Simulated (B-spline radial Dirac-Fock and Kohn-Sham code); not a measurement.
## X-ray lines that fill the 2p1/2 vacancy in Ts

System: atomic tennessine in the configuration [Rn] 5f14 6d10 7s2 7p5 (predicted ground configuration).

The computed values come from a radial B-spline solver: independent-particle radiative and Coulomb Auger rates from relativistic LDA hole-state orbitals, with Dirac-Fock energies.

```tsv
line	multipole	energy (eV)	width (meV)	share (%)
L2-L3	M1	13829.0	13.2	0.0942
Lη (L2-M1)	E1	31673.0	324	2.31
L2-M3	E2	35602.9	24.9	0.178
Lβ1 (L2-M4)	E1	36451.1	9860	70.4
L2-M5	M2	36991.0	5.08	0.0362
Lγ5 (L2-N1)	E1	40331.4	96.2	0.687
L2-N3	E2	41588.3	8.97	0.0640
Lγ1 (L2-N4)	E1	42008.8	2730	19.5
L2-N6	E2	42711.0	27.0	0.193
L2-O1	E1	42970.3	29.9	0.213
Lγ6 (L2-O4)	E1	43569.7	735	5.25
L2-P1	E1	43767.7	8.02	0.0572
L2-O6	E2	43835.8	7.17	0.0512
L2-P4	E1	43950.0	126	0.897
```

The listed lines hold 99.9 % of the radiative rate. The radiative width is 14.0 eV in the length form and 14.5 eV in the velocity form; the two differ because the transition energies are not eigenvalue differences of the potential that gave the orbitals.
